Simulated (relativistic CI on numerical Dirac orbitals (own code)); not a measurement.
**Calculated levels, Lv LXV**

Computed by Dirac-Coulomb-Breit CI, KLI orbitals optimised for each configuration, model QED (radiative potential, 1s self-energy scaled to tabulated hydrogen-like ionisation energies up to Z = 110 and extrapolated), unscaled Slater integrals (own radial code, finite nucleus).

Configurations in the expansion (outside the closed core [Ar] 3d10 4p6 4d10): 4s²4f⁶, 4s²4f⁵5s, 4s²4f⁴5s², 4s4f⁷, 4s²4f⁵6s, 4f⁸, 4f⁶5s². Levels of other configurations are missing.

The lowest level is 4s²4f⁶ ³P0, with 48 % of that term; Hund's rules for 4s²4f⁶ give ⁷F with J = 0, of which the calculation keeps J, while another term leads.

```tsv
No.	Configuration	Term	J	E (cm⁻¹)	%	Landé g	jj configuration (%)
1	4s²4f⁶	³P	0	0	48		4f5/2^6 (99)
2	4s²4f⁶	⁵D	1	367067	55	1.490	4f5/2^5 4f7/2 (99)
3	4s²4f⁶	³K	6	451476	21	1.024	4f5/2^5 4f7/2 (99)
4	4s²4f⁶	⁵D	2	463435	19	1.180	4f5/2^5 4f7/2 (95)
5	4s²4f⁶	³F	3	496451	19	1.096	4f5/2^5 4f7/2 (96)
6	4s²4f⁶	³G	4	523130	17	1.065	4f5/2^5 4f7/2 (95)
7	4s²4f⁶	³H	5	526042	19	1.049	4f5/2^5 4f7/2 (95)
8	4s²4f⁶	⁷F	0	766168	51		4f5/2^4 4f7/2^2 (98)
9	4s²4f⁶	⁵D	2	772299	36	1.341	4f5/2^4 4f7/2^2 (96)
10	4s²4f⁶	⁵G	6	810599	28	1.069	4f5/2^4 4f7/2^2 (98)
11	4s²4f⁶	⁷F	3	823199	34	1.203	4f5/2^4 4f7/2^2 (92)
12	4s²4f⁶	³K	7	840896	31	1.039	4f5/2^4 4f7/2^2 (99)
13	4s²4f⁶	⁷F	1	850305	22	1.047	4f5/2^4 4f7/2^2 (95)
14	4s²4f⁶	⁷F	4	850792	26	1.138	4f5/2^4 4f7/2^2 (92)
15	4s²4f⁶	⁵G	5	854775	21	1.093	4f5/2^4 4f7/2^2 (93)
16	4s²4f⁶	³M	10	859439	32	1.025	4f5/2^4 4f7/2^2 (99)
17	4s²4f⁶	³I	5	871291	21	1.014	4f5/2^4 4f7/2^2 (98)
18	4s²4f⁶	¹L	8	876687	27	1.020	4f5/2^4 4f7/2^2 (99)
19	4s²4f⁶	³F	2	881452	25	1.065	4f5/2^4 4f7/2^2 (98)
20	4s²4f⁶	³F	3	897017	22	1.020	4f5/2^4 4f7/2^2 (97)
21	4s²4f⁶	⁵H	4	899512	16	0.994	4f5/2^4 4f7/2^2 (97)
22	4s²4f⁶	³M	9	903536	29	1.029	4f5/2^4 4f7/2^2 (98)
23	4s²4f⁶	⁵G	2	906101	24	1.055	4f5/2^4 4f7/2^2 (97)
24	4s²4f⁶	³H	6	912372	24	1.036	4f5/2^4 4f7/2^2 (97)
25	4s²4f⁶	³G	4	916509	26	1.047	4f5/2^4 4f7/2^2 (98)
26	4s²4f⁶	³H	5	924097	28	1.067	4f5/2^4 4f7/2^2 (98)
27	4s²4f⁶	³I	6	927764	32	1.044	4f5/2^4 4f7/2^2 (98)
28	4s²4f⁶	⁵G	3	928925	20	0.976	4f5/2^4 4f7/2^2 (97)
29	4s²4f⁶	³K	7	934146	28	1.011	4f5/2^4 4f7/2^2 (98)
30	4s²4f⁶	³L	8	937272	30	1.019	4f5/2^4 4f7/2^2 (97)
```

Energies count from the lowest computed level. Filled j subshells are mostly left out of the jj labels.

The mean weight of the leading LS term, summed over parents, in these 30 levels is 28 %, and that of the leading jj configuration (from the same eigenvectors) 97 %, so jj coupling describes them better and the LS labels are nominal.

At this charge energies of transitions that change n are usually good to better than 1 %, and those within a shell (Δn = 0) to a few per cent.

LS names give the leading component of a level, which can be under half, so a name can repeat, a term be missing and a line seem to break the LS rules.

Run time: the run behind this needed 1.2 s on one thread (processor not recorded).
